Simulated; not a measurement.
## A basis-limit estimate, worked out

The pair of Li⁺ (SMILES [Li+], atom 1) and C2H7N (SMILES CNC, atoms 2–11), both closed shells, in one local arrangement (a lower one may exist), relaxed at PBE0-D4/def2-TZVP:

Li1  (0.003, 2.080, -0.999)
C2  (1.067, -0.481, -0.428)
N3  (0.162, 0.526, 0.160)
C4  (-1.163, -0.059, 0.442)
H5  (2.067, -0.062, -0.553)
H6  (0.689, -0.789, -1.405)
H7  (1.142, -1.373, 0.199)
H8  (0.562, 0.792, 1.057)
H9  (-1.645, -0.349, -0.495)
H10  (-1.796, 0.668, 0.953)
H11  (-1.087, -0.952, 1.068)
(Å)

Both fragments are computed in the basis of the whole pair.

Computed with an electronic-structure code (basis: def2-TZVPPD and def2-QZVPPD); correlated methods freeze the cores. The outer core shell of Li, Na, Mg and K is correlated.

Energies in eV:

| quantity | pair | first fragment | second fragment |
| --- | --- | --- | --- |
| Hartree–Fock, triple zeta (X = 3) | -3853.12999 | -196.91188 | -3654.38380 |
| Hartree–Fock, quadruple zeta (X = 4) | -3853.31277 | -196.91260 | -3654.55380 |
| MP2 correlation, X = 3 | -16.54444 | -0.82060 | -15.76833 |
| MP2 correlation, X = 4 | -17.51849 | -0.82281 | -16.72637 |
| CCSD(T) correlation, X = 3 | -18.22997 | -0.93825 | -17.33966 |

Question: Work out the interaction energy at the basis limit: extrapolate Hartree–Fock as E(X) = E∞ + A exp(−7.88 √X) and the MP2 correlation as E(X) = E∞ + B X^−2.97 (the exponents that Neese and Valeev fitted for def2-TZVPP and QZVPP, reused here for the diffuse sets), then add CCSD(T) − MP2 in triple zeta.

Answer: Each step is linear, so take the differences first (pair − first fragment − second fragment): Hartree–Fock -1.83431 (X = 3) and -1.84637 (X = 4); MP2 correlation 0.04449 and 0.03069; CCSD(T) correlation 0.04794.
Two points give E∞ = E(4) + w [E(4) − E(3)], with w = 1/(exp(7.88 (2 − √3)) − 1) = 0.1377 for Hartree–Fock and w = 1/((4/3)^2.97 − 1) = 0.7407 for the correlation.
Hartree–Fock: -1.84637 + 0.1377 × (-0.01206) = -1.8480 eV.
MP2 correlation: 0.03069 + 0.7407 × (-0.01380) = 0.0205 eV.
CCSD(T) − MP2: 0.04794 − 0.04449 = 0.0035 eV.
Sum: -1.8480 + 0.0205 + 0.0035 = -1.8240 eV, or -42.06 kcal/mol. Plain CCSD(T) in triple zeta gives -1.7864 eV, so the larger basis shifts the result by -0.0376 eV.

T1 diagnostic: at most 0.009.

For scale, one of the runs: CCSD(T)/def2-TZVPPD, 252 basis functions, launched by `dft run in.yaml --threads 4 --pin off --events-out ev --progress --plain --max-ram 9574MiB`. Time: 87 s of wall clock on 4 CPU threads of an Arm Neoverse V1; the host was shared. Peak host memory: 5.8 GiB.
